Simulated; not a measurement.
Values are calculated unless marked as measured or tabulated.
Species: Th V. Configuration: [Xe] 4f14 5d8 6s2 6p6 6d2 (not the ground configuration). Level of theory: Dirac Kohn-Sham, PBE, spin-unpolarised, spherical densities, point nucleus; open shells are shared between the two j in proportion to 2j + 1 (a radial shooting solver on a logarithmic mesh with Libxc functionals). Some entries of the table are withheld. Estimate them.

orbital  occ.  eigenvalue (eV)  <1/r> (bohr^-1)  r(max) (bohr)
1s1/2       2        -109873.8            118.3       0.008434
2s1/2       2        -20397.77              (1)        0.05016
2p1/2       2        -19651.97            29.64        0.03601
2p3/2       4        -16217.10            22.21        0.04469
3s1/2       2        -5153.145            10.84         0.1414
3p1/2       2        -4815.589            10.74         0.1311
3p3/2       4        -4028.713            8.776         0.1484
3d3/2       4              (2)            8.679            (3)
3d5/2       6              (4)            8.275            (5)
4s1/2       2        -1336.806            4.641         0.3153
4p1/2       2        -1185.972            4.526         0.3116
4p3/2       4        -983.0417            3.852         0.3454
4d3/2       4        -742.1486            3.670         0.3336
4d5/2       6        -704.6155            3.528         0.3435
4f5/2       6        -388.6412            3.252         0.2940
4f7/2       8        -379.0571            3.199         0.2983
5s1/2       2        -334.7742            2.052         0.6590
5p1/2       2        -277.0049            1.942         0.6796
5p3/2       4        -229.4262            1.699         0.7496
5d3/2     3.2        -144.1989              (6)         0.8123
5d5/2     4.8        -136.9477              (7)         0.8349
6s1/2       2         -87.0458           0.9155          1.372
6p1/2       2         -68.8877           0.8290            (8)
6p3/2       4         -59.1672           0.7344            (9)
6d3/2     0.8         -36.0277           0.5745           (10)
6d5/2     1.2         -34.8939           0.5577           (11)

Answer. 
(1) 2s1/2 <1/r> (bohr^-1): 29.75
(2) 3d3/2 eigenvalue (eV): -3492.057
(3) 3d3/2 r(max) (bohr): 0.1144
(4) 3d5/2 eigenvalue (eV): -3330.676
(5) 3d5/2 r(max) (bohr): 0.1190
(6) 5d3/2 <1/r> (bohr^-1): 1.489
(7) 5d5/2 <1/r> (bohr^-1): 1.439
(8) 6p1/2 r(max) (bohr): 1.482
(9) 6p3/2 r(max) (bohr): 1.640
(10) 6d3/2 r(max) (bohr): 2.010
(11) 6d5/2 r(max) (bohr): 2.067

Run time: the calculation behind this took 0.21 s (wall time) on one thread (processor not recorded).
